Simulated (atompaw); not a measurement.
O: PAW (atompaw) pseudisation with LDA (PW92), scalar-relativistic reference atom.

The input file (atompaw 4.2.0.5):

```
O 8
LDA-PW scalarrelativistic loggrid 1500 logderivrange -4 5 226
2 2 0 0 0 0
2 1 4
0 0 0
c
v
v
1
2.05 1.90 1.40 1.55
y
-1.3
n
y
-0.25
n
custom polynom vanderbiltortho sinc
bessel
2.05
0.70
2.05
2.05
PWSCFOUT
UPFDX 0.0125d0 UPFXMIN -7.d0 UPFZMESH 8.d0
END
```

Command:

```bash
atompaw < O.input > O.log
```

Resulting log (summary file):

```
[... start of the log left out ...]
   2  1      4.0000000E+00 -6.7600781E-01

 Total energy
   Total                    :     -149.05266444371674
   Valence                  :      -40.16601711166835

 PAW parameters:
       lmax =            1
         rc =    2.0511607642555796
        irc =         1016
   rc_shape =    1.9015783160018038
    rc_vloc =    1.4046200936833133
    rc_core =    1.5499473334357516
   Vloc: truncated form - Vps(r)=A.sin(qr)/r for r<rc
   Projector type: polynomial pseudization + Vanderbilt ortho.
   Sinc^2 compensation charge shape zeroed at   1.9016E+00

 Number of basis functions     4
 No.   n  nodes  l      Energy         Cp coeff         Occ
  1    2    1    0   -0.1745850E+01 -0.4734620E+01  0.2000000E+01
  2  999    2    0   -0.1300000E+01 -0.3891679E-02  0.0000000E+00
  3    2    0    1   -0.6760078E+00  0.1613812E+05  0.4000000E+01
  4  999    1    1   -0.2500000E+00  0.5015958E+02  0.0000000E+00

 Eigenvalues of overlap operator (in the basis of projectors):
    1       -3.28941552E-03
    2        1.03388444E-02
    3        2.48410924E+01
    4        4.59461447E+06

The overlap operator has at least one negative eigenvalue!
It might be not positive definite...
Program is stopping.
This probably means that your projectors are too similar
or that your PAW basis is incomplete.
Advice: try to change your input parameters (f.i. : reference energies).
```

The run stopped because the overlap operator built from these waves and projectors is not positive definite.

The run took about 1.2 s on one core of a shared server CPU.
